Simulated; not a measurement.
Problem. Species: the thorium ion Th2+. Configuration: [Rn] 5f2 (not the ground configuration). Method: Dirac Kohn-Sham, PBE, spin-unpolarised, spherical densities, finite nucleus; open shells are shared between the two j in proportion to 2j + 1; Fermi nuclear charge, rms radius 5.7848 fm; computed with a radial shooting solver on a logarithmic mesh with Libxc functionals. Some entries of the table are withheld. Estimate them.

orbital,occ.,eigenvalue (hartree),r(max) (bohr)
1s1/2,2,-4030.281,(1)
2s1/2,2,-746.7446,0.05021
2p1/2,2,-720.2162,0.03601
2p3/2,4,-594.0683,0.04469
3s1/2,2,-187.2306,0.1415
3p1/2,2,-175.0287,0.1311
3p3/2,4,-146.1373,0.1484
3d3/2,4,-126.4094,(2)
3d5/2,6,-120.4789,(3)
4s1/2,2,-47.17743,0.3156
4p1/2,2,-41.68909,0.3117
4p3/2,4,-34.24464,0.3455
4d3/2,4,-25.39063,0.3337
4d5/2,6,-24.01325,0.3436
4f5/2,6,-12.39922,0.2943
4f7/2,8,-12.04817,0.2986
5s1/2,2,-10.50496,0.6613
5p1/2,2,-8.41386,0.6823
5p3/2,4,-6.71482,0.7543
5d3/2,4,-3.65201,0.8232
5d5/2,6,-3.40444,0.8474
6s1/2,2,-1.94951,1.433
6p1/2,2,-1.36986,1.576
6p3/2,4,-1.10608,1.774
5f5/2,0.857143,(4),1.188
5f7/2,1.14286,(5),1.217

Solution. 
(1) 1s1/2 r(max) (bohr): 0.008453
(2) 3d3/2 r(max) (bohr): 0.1144
(3) 3d5/2 r(max) (bohr): 0.1190
(4) 5f5/2 eigenvalue (hartree): -0.41899
(5) 5f7/2 eigenvalue (hartree): -0.39961

The run behind this took 0.22 s of wall time on one thread (processor not recorded).
